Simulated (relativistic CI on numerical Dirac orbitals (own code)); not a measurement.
## Mt²⁶⁺: q coefficients and field-shift factors

Method of calculation: Dirac-Coulomb-Breit CI, separate exchange-only KLI orbitals for each configuration, derivatives by finite differences, unscaled Slater integrals, QED left out (own radial code, finite nucleus).

Configuration list (outside the closed core [Xe] 4f14 5d10): 5f³6s², 5f⁵, 5f⁴6s, 5f6s²6p², 5f²6s²6p, 5f6s²6d², 5f²6s²6d, 5f6s²6p6d. Levels of other configurations are missing.

With x = (α/α₀)² − 1 an excitation energy changes as ω = ω₀ + qx; K = 2q/ω₀ is the relative enhancement. Terms are leading LS components, so labels can repeat. The field-shift factor is F = δν/δ⟨r²⟩ for the transition from the lowest level.

Lowest level 5f³6s² ⁴I°9/2.

| Level | ω₀ (cm⁻¹) | q (cm⁻¹) | K | F (GHz/fm²) |
| --- | --- | --- | --- | --- |
| 5f⁴6s ⁶I7/2 | 4489.5 | 1.238e+06 | 552 | -7660 |
| 5f⁴6s ⁶I9/2 | 17766.3 | 1.246e+06 | 140 | -7700 |
| 5f³6s² ²D°3/2 | 27177.4 | -2360 | -0.174 | -4.45 |
| 5f⁴6s ⁴F3/2 | 33106.3 | 1.236e+06 | 74.7 | -7680 |
| 5f⁴6s ⁴F5/2 | 37238.1 | 1.24e+06 | 66.6 | -7700 |
| 5f³6s² ⁴G°5/2 | 39920.6 | 727500 | 36.4 | -3190 |
| 5f³6s² ⁴I°11/2 | 45913.3 | 56330 | 2.45 | -41.8 |
| 5f⁴6s ⁶I11/2 | 47935.8 | 1.28e+06 | 53.4 | -7640 |
| 5f⁴6s ⁶I9/2 | 53225.1 | 1.276e+06 | 47.9 | -7690 |
| 5f⁴6s ⁶F1/2 | 59152.0 | 1.273e+06 | 43.1 | -7630 |
| 5f³6s² ²G°9/2 | 61464.2 | 61460 | 2 | -80.7 |
| 5f⁵ ⁴G°5/2 | 61758.6 | 1.1e+06 | 35.6 | -12100 |
| 5f⁴6s ⁴G7/2 | 62702.0 | 1.272e+06 | 40.6 | -7650 |

At this charge transitions that keep the count of f electrons are usually good to a few per cent. Terms inside the open d or f shell come out 10 to 20 % too wide with unscaled integrals. Levels that differ in their count of f electrons can be misplaced by several ten thousand cm⁻¹, since the correlation energy of f electrons is missing or only estimated; rates across such gaps can be off by orders of magnitude.
